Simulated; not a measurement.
Reactions of `BOB1CO1`.

Program: an electronic-structure code. Geometries: PBE0-D4/def2-TZVP. ΔE: electronic, gas phase. CCSD(T)/CBS adds triple-zeta CCSD(T) − MP2 to the extrapolated MP2 energy (def2 sets, frozen cores). This one scheme is used for every species. For Br outer-core shells are correlated without core-valence functions, which leaves a few kJ/mol of doubt a bond. Scalar relativity is left out up to krypton. Each species was taken in one conformer, which may not be the lowest. Close contacts that the SMILES don't draw, and that count in the energies: H···Al 2.02 Å in `B[NH][Al]([F])[SH]`.

| reaction | CCSD(T)/CBS(def2) (eV) |
| --- | --- |
| `BOB1CO1` + HCl → `ClB1CO1` + `BO` | ? |
| `BOB1CO1` + H–F → `FB1CO1` + `BO` | ? |
| `BOB1CO1` + `ClC[SiH2]Br` → `ClB1CO1` + `BOC[SiH2]Br` | 0.40 |
| `BOB1CO1` + `[NH2][Al]([F])[SH]` → `B[NH][Al]([F])[SH]` + `OB1CO1` | ? |
| `BOB1CO1` + H₂O → `OB1CO1` + `BO` | -0.23 |
| `BOB1CO1` + `CB[SiH2]S` → `BS[SiH2]BC` + `OB1CO1` | 0.25 |
| `BOB1CO1` + `N[SiH2]CO` → `BN[SiH2]CO` + `OB1CO1` | -0.17 |
| `BOB1CO1` + `FC[SiH3]` → `[SiH3]B1CO1` + `BOCF` | 1.25 |
| `BOB1CO1` + H₂ → `B1CO1` + `BO` | 0.67 |
| `BOB1CO1` + `B[SiH](F)C=C` → `BB1CO1` + `BO[SiH](F)C=C` | -0.50 |

Problem. Fill in the missing values. (Best estimate.)

Solution. The calculation gave: `BOB1CO1` + HCl → `ClB1CO1` + `BO`: +0.10 eV; `BOB1CO1` + H–F → `FB1CO1` + `BO`: -0.30 eV; `BOB1CO1` + `[NH2][Al]([F])[SH]` → `B[NH][Al]([F])[SH]` + `OB1CO1`: -0.06 eV.

Largest T1 diagnostic: 0.016, for `BB1CO1`.

Wall-clock times of runs on species here (2 to 13 atoms): PBE0-D4/def2-TZVP relaxation (24 runs), 0.15 s to 3.1 min each; PBE0-D4/def2-TZVP vibrational analysis (18 runs), 0.15 s to 3.1 min each. They ran on 2 to 4 threads of various AMD EPYC, Arm Neoverse and Intel Xeon processors (where recorded). Some hosts were shared, and the program was a development build.
